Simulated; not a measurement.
Frontier orbitals of C₆H₉N (`N#CC1CCCC1`).

```xyz
16

N     0.055   -0.052   -3.005
C    -0.379   -0.212   -1.952
C    -0.903   -0.403   -0.605
C     0.040   -1.278    0.234
C     1.162   -0.325    0.663
C     0.552    1.094    0.625
C    -0.904    0.917    0.180
H    -1.903   -0.836   -0.695
H     0.399   -2.155   -0.305
H    -0.523   -1.628    1.103
H     1.547   -0.586    1.649
H     2.000   -0.394   -0.033
H     1.090    1.717   -0.092
H     0.612    1.599    1.591
H    -1.285    1.757   -0.402
H    -1.560    0.784    1.044
```

Total charge 0; spin multiplicity 1. The geometry is a stationary point of PBE0-D4/def2-TZVP. Basis def2-TZVPP.

A caution on the coupled-cluster cation, which keeps the state that its UHF reference found: it lies well above the hybrids' cation and may not be the lowest state; large T1 diagnostic of the cation.

```json
{"functional": "LDA (SPW92)", "HOMO (eV)": "-7.72", "LUMO (eV)": "-0.68", "gap (eV)": "7.04"}
{"functional": "PBE", "HOMO (eV)": "-7.63", "LUMO (eV)": "-0.47", "gap (eV)": "7.16"}
{"functional": "revPBE", "HOMO (eV)": "-7.57", "LUMO (eV)": "-0.39", "gap (eV)": "7.18"}
{"functional": "r2SCAN", "HOMO (eV)": "-7.90", "LUMO (eV)": "-0.07", "gap (eV)": "7.83"}
{"functional": "PBE0", "HOMO (eV)": "-8.97", "LUMO (eV)": "0.45", "gap (eV)": "9.42"}
{"functional": "r2SCANh", "HOMO (eV)": "-8.40", "LUMO (eV)": "0.28", "gap (eV)": "8.68"}
{"functional": "ωB97X-V", "HOMO (eV)": "-11.40", "LUMO (eV)": "2.41", "gap (eV)": "13.81"}
{"functional": "ωB97M-V", "HOMO (eV)": "-11.28", "LUMO (eV)": "2.03", "gap (eV)": "13.31"}
```

(1) What is the vertical ionisation energy at frozen-core CCSD(T)/CBS(def2)? (Best estimate.)

Results:

(1) Computed: 11.71 eV (T1 of the cation 0.047).

Against PBE, PBE0 changes HOMO and LUMO by −1.34 and +0.92 eV, ωB97M-V by −3.65 and +2.50 eV. A gap of 7.15 eV thus becomes 13.30 eV for the same molecule, so an orbital gap means little without its functional. A positive LUMO is unbound and depends on the basis. −ε(HOMO) differs from that ionisation energy by −4.09 eV with PBE and −0.44 eV with ωB97M-V.

Wall-clock times of runs on this molecule (16 atoms): wB97M-V/def2-TZVPP single point, 13 s; PBE0-D4/def2-TZVPP single point, 15 s; B97M-V/def2-TZVPP single point, 17 s; CCSD(T)/def2-TZVPP single point, 19 s; PBE0-D4/def2-TZVP relaxation, 23 s; PBE0-D4/def2-TZVP vibrational analysis, 4.1 min. They ran on one NVIDIA H100 GPU, with 2 threads of AMD EPYC 7R13. The hosts and some GPUs were shared, so the times are rough. The program was a development build.
